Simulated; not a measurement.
PBE against CCSD(T) for [silanone]+. Each level is taken at its own relaxed geometries (where no basis is named, def2-TZVP; correlated levels with the program's default frozen cores; DFT functionals carry a dispersion term only where D3 is named; B3LYP without a tag has the VWN-RPA local term).

The structure compared is the lowest at CCSD(T) among those that both levels reach and that pass the checks made (modes over 15 cm⁻¹, clear bonding, no singlet with degenerate open orbitals and, where defined, T1 under 0.022 for singlets or 0.03 for open shells and <S²> within 0.1 of the pure value). Its geometry at PBE:

```xyz
4

Si     0.0135    -0.0785     0.0007
O     -0.2565     1.5046    -0.0136
H     -1.2078    -0.9396    -0.0136
H      1.4509    -0.4865     0.0265
```
Charge +1, spin multiplicity 2.

```json
[
 {"quantity": "mean O–Si bond of the doublet (Å)", "B3LYP/6-31G*": "1.622", "PBE": "1.606", "r2SCAN": "1.603", "B3LYP (VWN5)": "1.607", "PBE0": "1.604", "MP2/6-31G*": "1.635", "CCSD(T)": "___"},
 {"quantity": "mean Si–H bond of the doublet (Å)", "B3LYP/6-31G*": "1.476", "PBE": "1.494", "r2SCAN": "1.476", "B3LYP (VWN5)": "1.472", "PBE0": "1.475", "MP2/6-31G*": "1.465", "CCSD(T)": "___"},
 {"quantity": "highest mode of the doublet (cm⁻¹)", "B3LYP/6-31G*": "2360", "PBE": "2182", "r2SCAN": "2295", "B3LYP (VWN5)": "2310", "PBE0": "2318", "MP2/6-31G*": "2482", "CCSD(T)": "___"},
 {"quantity": "harmonic zero-point energy of the doublet (kcal/mol)", "B3LYP/6-31G*": "10.87", "PBE": "10.02", "r2SCAN": "10.63", "B3LYP (VWN5)": "10.74", "PBE0": "10.79", "MP2/6-31G*": "11.50", "CCSD(T)": "___"}
]
```

Question: Estimate the withheld CCSD(T) values from the levels shown.

Answer: 
- mean O–Si bond of the doublet (Å), CCSD(T): 1.615
- mean Si–H bond of the doublet (Å), CCSD(T): 1.468
- highest mode of the doublet (cm⁻¹), CCSD(T): 2361
- harmonic zero-point energy of the doublet (kcal/mol), CCSD(T): 11.00

PBE − CCSD(T): mean O–Si bond of the doublet (Å) -0.009; mean Si–H bond of the doublet (Å) +0.027; highest mode of the doublet (cm⁻¹) -180; harmonic zero-point energy of the doublet (kcal/mol) -0.98.

Open shells are unrestricted. CCSD(T) started from a stationary point reached with PBE0/def2-TZVP. Only some starts were tried; other isomers or loose complexes may lie lower. Multiplicity 4 is left out (unconverged or unlike at the two levels, or too high above the lowest end found). Modes are matched by rank, not by symmetry. The multiplicity alone is fixed; the levels may sit in different spatial states. 

CCSD(T) is a level with limits of its own, so these are differences from it and not errors. Differences are taken before rounding.
Like structures have the same bonds, angles within 12° and torsions within 30°; open shells and d-metal species must also agree within 0.045 Å and 12 % in the top mode, and such a diatomic may not be both longer by over 0.015 Å and stiffer by over 3 % at one level, to screen out the grossest mismatches of electronic state.
Bonds are judged by distance (1.2 times the sum of covalent radii, 1.32 for bridging hydrogen, 1.5 where pieces are held stiffly; atoms across a flat four-ring of two O, N, S or halogen bridges, and doubly bridged s-block atoms, are not joined).
